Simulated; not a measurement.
A set of 12 reactions (ligand exchange), with CCSD(T)/CBS values in kJ/mol:

| reaction | ΔE |
| --- | --- |
| `C=C[SiH2]O[SiH](F)F` + `N[SiH](Cl)Cl` → `C=C[SiH2]N[SiH](Cl)Cl` + `O[SiH](F)F` | 49.6 |
| `O[SiH](S)Cl` + `N[SiH](O)Cl` → `O[Si@@H](Cl)N[Si@@H](O)Cl` + H₂S | -17.0 |
| `FB([SiH3])[SeH]` + H₂Se → `[SeH][SeH]` + `FB[SiH3]` | 84.7 |
| `COCBF` + `[SiH3]N[SiH3]` → `FBN([SiH3])[SiH3]` + `COC` | -129.4 |
| `O[Si](O)(O)S` + `[OH][AlH2]` → `O[Si](O)(O)[O][AlH2]` + H₂S | -77.9 |
| `C#C[CH](Cl)[SnH3]` + `OCO` → `OC[O][SnH3]` + `C#CCCl` | -23.2 |
| `CN[SiH2][GaH2]` + `[OH][AlH2]` → `[AlH2][O][GaH2]` + `CN[SiH3]` | -71.3 |
| `C#[C][GeH3]` + `O[SiH](Cl)Cl` → `Cl[SiH](Cl)[O][GeH3]` + `C#C` | -25.2 |
| `O[CH]([SiH3])[GeH3]` + `[OH][Ga]([OH])[OH]` → `[OH][Ga]([OH])[O][SiH3]` + `O[CH2][GeH3]` | -108.5 |
| `C[S][Ga]([F])[F]` + H₂Se → `[F][Ga]([F])[SeH]` + CH₃SH | -16.4 |
| `FC1([SiH3])N[SiH2]1` + `NB(O)O` → `NB(O)O[SiH3]` + `FC1N[SiH2]1` | -97.9 |
| `O/C(=C\F)[SiH2]F` + `CO[SiH2]N` → `CO[SiH2]N[SiH2]F` + `O/C=C\F` | -74.4 |

Isolated molecules relaxed with PBE0-D4/def2-TZVP; ΔE leaves out vibrations. CBS: MP2 limit from def2 TZ/QZ plus the TZ coupled-cluster correction, frozen cores. This one scheme is used for every species. Double bonds are as drawn, so ΔE can hold a change between cis and trans. Functionals use def2-TZVPP. B3LYP here is the variant with VWN-RPA as its local correlation; programs differ in this. def2 core potentials past Kr. For Ga, Ge, Se, Sn outer-core shells are correlated without core-valence functions, which leaves a few kJ/mol of doubt a bond. Scalar relativity is left out up to krypton. One conformer a species, not always the lowest.

Problem. Give the mean, mean absolute and largest difference (level minus CCSD(T)/CBS, kJ/mol) for: PBE-D4, r2SCAN-D4, PBE0-D4, B3LYP-D4, ωB97M-V, PBE, r2SCAN, PBE0, MP2/def2-TZVPP, CCSD(T)/def2-TZVPP, MP2/def2-QZVPP, HF/CBS(def2), MP2/CBS(def2), CCSD/CBS(def2). (An estimate is asked.)

Solution. The program gave:
```tsv
level	mean	mean absolute	largest
PBE-D4	8.0	9.5	19.7
r2SCAN-D4	1.9	2.2	5.6
PBE0-D4	4.7	5.8	13.1
B3LYP-D4	-1.3	2.3	-9.6
ωB97M-V	0.0	1.4	-5.0
PBE	8.4	9.4	19.7
r2SCAN	2.2	2.5	5.9
PBE0	5.1	6.3	11.4
MP2/def2-TZVPP	-1.0	4.0	-12.0
CCSD(T)/def2-TZVPP	-1.2	2.3	-5.7
MP2/def2-QZVPP	-0.7	3.1	-9.3
HF/CBS(def2)	-13.7	18.1	-36.7
MP2/CBS(def2)	0.2	2.8	-6.3
CCSD/CBS(def2)	-1.6	2.5	-4.8
```

The largest T1 diagnostic in the set is 0.015, for `[AlH2][O][GaH2]` (customary mark 0.02).

CCSD(T)/CBS is a level of theory with its own doubt, and the functionals carry their triple-zeta basis error, so these figures describe this set and don't rank the functionals.

Wall-clock times of runs on species here (3 to 14 atoms): PBE-D4/def2-TZVPP single point (45 runs), 0.2 to 6 s each on 2 to 4 threads, plus one NVIDIA H100 GPU for 4 of the runs; r2SCAN-D4/def2-TZVPP single point (45 runs), 0.45 to 9.5 s each on 2 to 4 threads, plus one NVIDIA H100 GPU for 4 of the runs; MP2/def2-QZVPP single point (33 runs), 4 to 64 s each on 2 to 4 threads, plus one NVIDIA H100 GPU for 6 of the runs; PBE0-D4/def2-TZVP vibrational analysis (30 runs), 2.9 s to 6 min each on 2 to 4 threads, plus one NVIDIA H100 GPU for one of the runs. They ran on various AMD EPYC, Arm Neoverse and Intel Xeon processors (where recorded). Some hosts and some GPUs were shared, so the times are rough. The program was a development build.
